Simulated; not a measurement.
Ligand exchange: AlH(CH3)(OH) + CH6GeO2 → AlH(OH)2 + C2H8GeO

Species: AlH(CH3)(OH), singlet; CH6GeO2 `C[O][GeH2][OH]`, singlet; AlH(OH)2, singlet; C2H8GeO `C[O][GeH2][CH3]`, singlet. The partners trade CH3 for OH: Al–CH3 and Ge–OH bonds give way to Al–OH and Ge–CH3.

Shapes, held fixed at every level: PBE0-D4/def2-TZVP. Flexible molecules stand in one conformer, not always the lowest. Programs: an electronic-structure code. The zero-point and thermal change to 298 K, harmonic and unscaled (PBE0-D4/def2-TZVP), is +1.7 kJ/mol.

```
                level                    kind  ΔH(298 K) (kJ/mol)  less CCSD(T)/def2-TZVPP
          HF/def2-SVP            Hartree–Fock               -89.8                     +5.4
r2SCAN0-D4/def2-TZVPP           global hybrid               -94.0                     +1.2
   wB97X-V/def2-TZVPP  range-separated hybrid               -91.1                     +4.1
    B2PLYP/def2-TZVPP           double hybrid               -94.6                     +0.6
       MP2/def2-TZVPP     perturbation theory               -98.6                     -3.4
        CCSD/def2-SVP   coupled cluster or CI               -88.8                     +6.4
   CCSD(T)/def2-TZVPP   coupled cluster or CI               -95.2                      0.0
```

The highest level, CCSD(T)/def2-TZVPP, gives ΔH(298 K) = -95.2 kJ/mol; the levels span -98.6 to -88.8. The column of differences is taken from that level and isn't an error. No measured value is set beside it here. Relativity is left out for Ge. Outer-core shells of Ge are correlated in most correlated rows, in sets that cover them unevenly.

Timing: 24 timed runs behind this (inputs of 6 to 12 atoms) took 0.3 to 98 s of wall time each (median 3.9 s), on 2 to 4 threads of Intel Xeon 6975P-C (where recorded). For example: r2SCAN0-D4/def2-TZVPP single point (4 runs), 0.8 to 6.5 s each; PBE0-D4/def2-TZVP vibrational analysis (4 runs), 11 to 98 s each. Each time covers all that its run computed. Some hosts were shared, so the times are rough. The program was a development build.
